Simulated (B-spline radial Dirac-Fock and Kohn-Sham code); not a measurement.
# Form factor and incoherent scattering function of Pu⁵⁴⁺

System: Pu⁵⁴⁺, configuration [Kr] 4d4.

Calculated with an atomic code on a B-spline grid, using Dirac-Fock orbitals of the configuration average with a finite nucleus. f₀ is the Fourier transform of the spherical electron density, S the Waller-Hartree incoherent function, and s = sin θ/λ.

| s (Å⁻¹) | f₀ | S |
| --- | --- | --- |
| 0 | 40.000 | 0.000 |
| 0.05 | 39.970 | 0.027 |
| 0.1 | 39.881 | 0.107 |
| 0.15 | 39.733 | 0.239 |
| 0.2 | 39.527 | 0.422 |
| 0.25 | 39.265 | 0.653 |
| 0.3 | 38.948 | 0.929 |
| 0.35 | 38.580 | 1.249 |
| 0.4 | 38.163 | 1.607 |
| 0.45 | 37.699 | 2.000 |
| 0.5 | 37.193 | 2.424 |
| 0.6 | 36.065 | 3.350 |
| 0.7 | 34.810 | 4.352 |
| 0.8 | 33.458 | 5.400 |
| 0.9 | 32.042 | 6.468 |
| 1 | 30.593 | 7.536 |
| 1.1 | 29.137 | 8.589 |
| 1.2 | 27.702 | 9.616 |
| 1.4 | 24.969 | 11.574 |
| 1.6 | 22.515 | 13.393 |
| 1.8 | 20.391 | 15.074 |
| 2 | 18.596 | 16.619 |
| 2.5 | 15.252 | 19.906 |
| 3 | 12.851 | 22.481 |
| 3.5 | 10.842 | 24.583 |
| 4 | 9.099 | 26.387 |
| 5 | 6.598 | 29.345 |
| 6 | 5.303 | 31.588 |

f₀ starts at the number of electrons, 40, and has fallen to half at s ≈ 1.84 Å⁻¹. The sum of ⟨r²⟩ over the electrons is 1.622 bohr².
